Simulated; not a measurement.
Og, 118 electrons, occupied as [Rn] 5f14 6d10 7s1 7p6 7d1 (a chosen configuration; the ground configuration is not known).

All-electron calculation, Dirac Kohn-Sham, exchange-only LDA, spin-unpolarised, spherical densities, finite nucleus; open shells fill j = l - 1/2 first; Fermi nuclear charge, rms radius 6.14 fm (estimated from 0.836 A^(1/3) + 0.57 fm). Program: a radial shooting solver on a logarithmic mesh with Libxc functionals.

Energy parts (hartree):
total: -54801.1576
kinetic: 83716.1273
electron-nucleus: -156832.4841
Hartree: 19059.9463
exchange: -744.7471

Orbitals (lengths in bohr, moments of r in powers of bohr; r(max) is where P^2 peaks):
| orbital | occ. | eigenvalue (hartree) | r(max) | <r> | <r^2> | <r^4> |
|---|---|---|---|---|---|---|
| 1s1/2 | 2 | -8136.193 | 0.004513 | 0.008833 | 0.0001160 | 4.405e-08 |
| 2s1/2 | 2 | -1699.415 | 0.03108 | 0.03615 | 0.001627 | 5.048e-06 |
| 2p1/2 | 2 | -1667.415 | 0.01923 | 0.02739 | 0.001008 | 2.490e-06 |
| 2p3/2 | 4 | -1125.104 | 0.03247 | 0.04196 | 0.002155 | 9.226e-06 |
| 3s1/2 | 2 | -461.6154 | 0.09053 | 0.09683 | 0.01092 | 0.0001853 |
| 3p1/2 | 2 | -443.6324 | 0.08146 | 0.08870 | 0.009377 | 0.0001451 |
| 3p3/2 | 4 | -311.2751 | 0.1069 | 0.1147 | 0.01536 | 0.0003709 |
| 3d3/2 | 4 | -280.7030 | 0.08035 | 0.09741 | 0.01116 | 0.0002202 |
| 3d5/2 | 6 | -259.7733 | 0.08635 | 0.1042 | 0.01265 | 0.0002754 |
| 4s1/2 | 2 | -135.9648 | 0.2011 | 0.2080 | 0.04913 | 0.003463 |
| 4p1/2 | 2 | -126.6222 | 0.1945 | 0.2025 | 0.04703 | 0.003251 |
| 4p3/2 | 4 | -88.22578 | 0.2406 | 0.2493 | 0.07074 | 0.007219 |
| 4d3/2 | 4 | -73.17168 | 0.2266 | 0.2401 | 0.06645 | 0.006692 |
| 4d5/2 | 6 | -67.37612 | 0.2379 | 0.2520 | 0.07296 | 0.008014 |
| 4f5/2 | 6 | -47.69821 | 0.1927 | 0.2307 | 0.06127 | 0.006269 |
| 4f7/2 | 8 | -45.96317 | 0.1975 | 0.2362 | 0.06407 | 0.006813 |
| 5s1/2 | 2 | -37.72022 | 0.3978 | 0.4076 | 0.1862 | 0.04802 |
| 5p1/2 | 2 | -33.33371 | 0.3987 | 0.4109 | 0.1902 | 0.05081 |
| 5p3/2 | 4 | -21.85560 | 0.4833 | 0.5000 | 0.2807 | 0.1102 |
| 5d3/2 | 4 | -15.33828 | 0.4949 | 0.5221 | 0.3088 | 0.1381 |
| 5d5/2 | 6 | -13.78657 | 0.5175 | 0.5470 | 0.3386 | 0.1660 |
| 5f5/2 | 6 | -5.96034 | 0.5418 | 0.6063 | 0.4240 | 0.2855 |
| 5f7/2 | 8 | -5.59990 | 0.5534 | 0.6205 | 0.4438 | 0.3133 |
| 6s1/2 | 2 | -8.21891 | 0.7706 | 0.8060 | 0.7227 | 0.7211 |
| 6p1/2 | 2 | -6.48932 | 0.7981 | 0.8446 | 0.7962 | 0.8888 |
| 6p3/2 | 4 | -3.74212 | 0.9828 | 1.054 | 1.240 | 2.174 |
| 6d3/2 | 4 | -1.62711 | 1.116 | 1.255 | 1.780 | 4.798 |
| 6d5/2 | 6 | -1.36684 | 1.178 | 1.334 | 2.014 | 6.196 |
| 7s1/2 | 1 | -1.15422 | 1.618 | 1.782 | 3.543 | 18.09 |
| 7p1/2 | 2 | -0.68634 | 1.788 | 2.030 | 4.636 | 32.35 |
| 7p3/2 | 4 | -0.30981 | 2.367 | 2.773 | 8.712 | 119.3 |
| 7d3/2 | 1 | -0.01205 | 4.657 | 7.867 | 80.00 | 15380 |
| 7d5/2 | 0 | -0.00836 | 5.902 | 9.434 | 114.0 | 30060 |

The highest occupied level is 7d3/2 at -0.328 eV. The density falls to 0.001 e/bohr^3 at r = 4.92 bohr.

Time and hardware: the calculation behind this took 0.31 s of wall time on one thread (processor not recorded).
